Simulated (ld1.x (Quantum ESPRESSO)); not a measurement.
## bismuth: what ld1.x (Quantum ESPRESSO) 7.5 does with a changed input

Command:

```bash
ld1.x < Bi.in > Bi.out
```

Input:

```
&input
   title='Bi', zed=83., rel=1, dft='PZ', iswitch=3,
   config='[Xe] 4f14 5d10 6s2 6p3 6d-2',
   nld=3, rlderiv=2.15, eminld=-3.0, emaxld=5.0, deld=0.02
 /
 &inputp
   pseudotype=5, tm=.true., lloc=-1, rcloc=1.30,
   nlcc=.true.,
   file_pseudopw='Bi.UPF', file_wfcaegen='ae.wfc', file_wfcncgen='nc.wfc', file_beta='beta', file_chi='chi'
 /
3
6S  1  0   2.00   0.00  1.55  1.55  0.0
6P  2  1   3.00   0.00  1.95  1.95  0.0
6D  3  2  -2.00   0.25  1.60  1.60  0.0
 &test
   configts(1)='6s2 6p3'
 /
```

This is an input that runs to its end, with one change: pseudotype changed from 2 to 5. The unchanged file is no sound one. Note: ghost states, extra bound levels that the all-electron valence spectrum of the same l lacks: s at -180.4 eV, p at -79.8 eV, d at -44.4 eV. A true bound ghost makes a file unfit for plane-wave use.

Question: How does the run end?

Answer: The program refuses the input: "ld1_readin: specify correct pseudotype".

```
Program LD1 v.7.5

 %%%%%%%%%%%%%%%%%%%%%%%%%%%%%%%%%%%%%%%%%%%%%%%%%%%%%%%%%%%%%%%%%%%%%%%%%%%%%%
     Error in routine ld1_readin (1):
     specify correct pseudotype
 %%%%%%%%%%%%%%%%%%%%%%%%%%%%%%%%%%%%%%%%%%%%%%%%%%%%%%%%%%%%%%%%%%%%%%%%%%%%%%

     stopping ...
```
